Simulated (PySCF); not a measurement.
Choosing a molecule for a target property.

Each SMILES stands for a single optimised conformer of the isolated species (atoms past krypton carry core potentials, spin–orbit coupling is left out). Electronic properties by PySCF.

Dipoles, sizes and rotational constants follow the conformer. The torsions of the flexible species, by atom-mapped SMILES:
- `[CH2:1]=[CH:2][CH2:3][SiH2:4][P:5]([SiH3:6])[SiH3:7]`: C1–C2–C3–Si4 -105°, C2–C3–Si4–P5 -174°, C3–Si4–P5–Si6 -74°
- `[CH3:1][CH2:2][c:3]1[cH:4][cH:5][nH+:6][cH:7][c:8]1[Cl:9]`: C1–C2–C3–C4 96°
- `[CH3:1][Si:2]([CH3:3])([CH3:4])[Si:5]([CH3:6])([CH3:7])[Cl:8]`: C1–Si2–Si5–C6 -175°

Question: Wanted: smallest rotational constant below 0.8 GHz (PBE0-D3(BJ)/def2-SVP) and electronic spatial extent ⟨r²⟩ about the centre of nuclear charge above 2100 bohr² (CAM-B3LYP/def2-SVPD), at PBE0-D3(BJ)/def2-SVP geometries. Which candidate meets both?
A. `[SiH2](CC=C)P([SiH3])[SiH3]`
B. `C[Si](C)(C)[Si](C)(C)Cl`
C. `[nH+]1cc(c(CC)cc1)Cl`
D. `[H][Al]([H])[CH2]C`

Answer: A. Computed values:
| species | smallest rotational constant | electronic spatial extent ⟨r²⟩ about the centre of nuclear charge |
| --- | --- | --- |
| [SiH2](CC=C)P([SiH3])[SiH3] | 0.493 GHz | 2382 bohr² |
| C[Si](C)(C)[Si](C)(C)Cl | 0.754 GHz | 1907 bohr² |
| [nH+]1cc(c(CC)cc1)Cl | 0.814 GHz | 1388 bohr² |
| [H][Al]([H])[CH2]C | 4.425 GHz | 342 bohr² |

Question: Wanted: lowest singlet excitation below 4.9 eV (TDDFT CAM-B3LYP/def2-SVPD) and static isotropic polarisability below 120 au (CAM-B3LYP/def2-SVPD), at PBE0-D3(BJ)/def2-SVP geometries. Which candidate meets both?
A. `C=CC[SiH2]P([SiH3])[SiH3]`
B. `N#[C][Hg][C]#N`
C. `CCc1cc[nH+]cc1Cl`
D. `F[P](F)(F)->[Ag][Br]`

Answer: D. Computed values:
```csv
species,lowest singlet excitation,static isotropic polarisability
F[P](F)(F)->[Ag][Br],4.79 eV,76.9 au
CCc1cc[nH+]cc1Cl,4.98 eV,96.2 au
C=CC[SiH2]P([SiH3])[SiH3],6.18 eV,153.1 au
N#[C][Hg][C]#N,6.44 eV,55.7 au
```

Question: Wanted: dipole moment between 0.2 D and 4 D (CAM-B3LYP/def2-SVPD) and HOMO–LUMO gap below 9 eV (CAM-B3LYP/def2-SVPD), at PBE0-D3(BJ)/def2-SVP geometries. Which candidate meets both?
A. `F[P](F)(F)->[Ag][Br]`
B. `[H][Al]([H])[CH2]C`
C. `C[Si](C)(C)[Si](C)(C)Cl`
D. `N#[C][Hg][C]#N`
E. `C=CC[SiH2]P([SiH3])[SiH3]`

Answer: B. Computed values:
| species | dipole moment | HOMO–LUMO gap |
| --- | --- | --- |
| N#[C][Hg][C]#N | 0.00 D | 10.16 eV |
| C=CC[SiH2]P([SiH3])[SiH3] | 0.46 D | 9.18 eV |
| [H][Al]([H])[CH2]C | 0.80 D | 8.45 eV |
| C[Si](C)(C)[Si](C)(C)Cl | 2.50 D | 9.37 eV |
| F[P](F)(F)->[Ag][Br] | 5.59 D | 7.39 eV |

Wall time of the runs: PBE0-D3(BJ)/def2-SVP geometry optimisation (4 runs, 10 to 23 atoms), 7.7 s to 3.2 min each; TDDFT CAM-B3LYP/def2-SVPD (6 runs, 5 to 23 atoms), 6.6 s to 4.5 min each. They ran on one thread of Arm Neoverse V2 or Intel Xeon 6975P-C (where recorded). Each time covers all that its run computed. Some hosts were shared with other jobs, which can slow a run.
